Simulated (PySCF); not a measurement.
Ground-state electric properties of a mixed set of molecules.

All values: CAM-B3LYP/def2-SVPD (PySCF) at GFN2-xTB geometries, gas phase, one conformer each. Core orbitals are frozen in the response; Δα² is half the sum of the squared differences of the principal polarisabilities.

Question: Rank by HOMO–LUMO gap, highest first.
A. `C[Si@@H]1[SiH2]CC[C@H]1Cl`
B. `[SiH3]N[SiH2][SiH3]`
C. `C[Si](C)(CF)O[SiH3]`
D. `CCO[Si@H](F)[SiH2]C`
E. `c1pcpc(C2CC2)p1`
F. `CNN[SiH](C)C`

Answer: C (10.17 eV), D (9.83 eV), A (9.61 eV), B (9.11 eV), F (8.84 eV), E (6.57 eV).

Question: Rank by mean static polarisability, lowest first.
A. `c1pcpc(C2CC2)p1`
B. `C(O[Si@@H]([SiH2]C)F)C`
C. `C[Si](C)(CF)O[SiH3]`
D. `C[Si@@H]1[SiH2]CC[C@H]1Cl`
E. `CNN[SiH](C)C`

Answer: E (11.96 Å³), C (13.33 Å³), B (13.89 Å³), D (16.71 Å³), A (21.44 Å³).

All values together:

```json
{"SMILES": "CNN[SiH](C)C", "formula": "C3H12N2Si", "μ (D)": "0.79", "HOMO (eV)": "-7.62", "LUMO (eV)": "1.22", "α (Å³)": "11.96", "Δα (Å³)": "2.51", "electrons": "58", "α per electron (Å³)": "0.206"}
{"SMILES": "[SiH3]N[SiH2][SiH3]", "formula": "H9NSi3", "μ (D)": "0.85", "HOMO (eV)": "-8.68", "LUMO (eV)": "0.43", "α (Å³)": "13.32", "Δα (Å³)": "2.79", "electrons": "58", "α per electron (Å³)": "0.230"}
{"SMILES": "C[Si](C)(CF)O[SiH3]", "formula": "C3H11FOSi2", "μ (D)": "1.72", "HOMO (eV)": "-9.29", "LUMO (eV)": "0.88", "α (Å³)": "13.33", "Δα (Å³)": "0.71", "electrons": "74", "α per electron (Å³)": "0.180"}
{"SMILES": "c1pcpc(C2CC2)p1", "formula": "C6H7P3", "μ (D)": "1.17", "HOMO (eV)": "-7.97", "LUMO (eV)": "-1.40", "α (Å³)": "21.44", "Δα (Å³)": "13.15", "electrons": "88", "α per electron (Å³)": "0.244"}
{"SMILES": "CCO[Si@H](F)[SiH2]C", "formula": "C3H11FOSi2", "μ (D)": "0.98", "HOMO (eV)": "-9.34", "LUMO (eV)": "0.49", "α (Å³)": "13.89", "Δα (Å³)": "4.11", "electrons": "74", "α per electron (Å³)": "0.188"}
{"SMILES": "C[Si@@H]1[SiH2]CC[C@H]1Cl", "formula": "C4H11ClSi2", "μ (D)": "2.29", "HOMO (eV)": "-8.78", "LUMO (eV)": "0.83", "α (Å³)": "16.71", "Δα (Å³)": "2.53", "electrons": "80", "α per electron (Å³)": "0.209"}
```

Conformers: `[CH3:1][NH:2][NH:3][SiH:4]([CH3:5])[CH3:6]` with C1–N2–N3–Si4 -65°, N2–N3–Si4–C5 -49°; `[SiH3:1][NH:2][SiH2:3][SiH3:4]` with Si1–N2–Si3–Si4 48°; `[CH3:1][Si:2]([CH3:3])([CH2:4][F:5])[O:6][SiH3:7]` with C1–Si2–C4–F5 177°, C1–Si2–O6–Si7 177°; `[cH:1]1[p:2][cH:3][p:4][c:5]([CH:6]2[CH2:7][CH2:8]2)[p:9]1` with P4–C5–C6–C7 144°; `[CH3:1][CH2:2][O:3][Si@H:4]([F:5])[SiH2:6][CH3:7]` with C1–C2–O3–Si4 -78°, C2–O3–Si4–F5 -49°, O3–Si4–Si6–C7 115°; `[CH3:1][Si@@H:2]1[SiH2:3][CH2:4][CH2:5][C@H:6]1[Cl:7]` with C1–Si2–Si3–C4 -112°, Si2–Si3–C4–C5 26°, Si3–C4–C5–C6 -51°, C4–C5–C6–Cl7 -68°.

Q: How closely does the mean polarisability follow the number of electrons in this set?

A: The correlation coefficient is 0.85; α per electron runs from 0.180 to 0.244 Å³.

Time and hardware: 6 timed runs behind this (TDDFT CAM-B3LYP/def2-SVPD; inputs of 13 to 18 atoms) needed 23 s to 2.2 min of wall time each (median 88 s), on one thread of various AMD EPYC and Arm Neoverse processors (where recorded). Some hosts were shared with other jobs, which can slow a run.
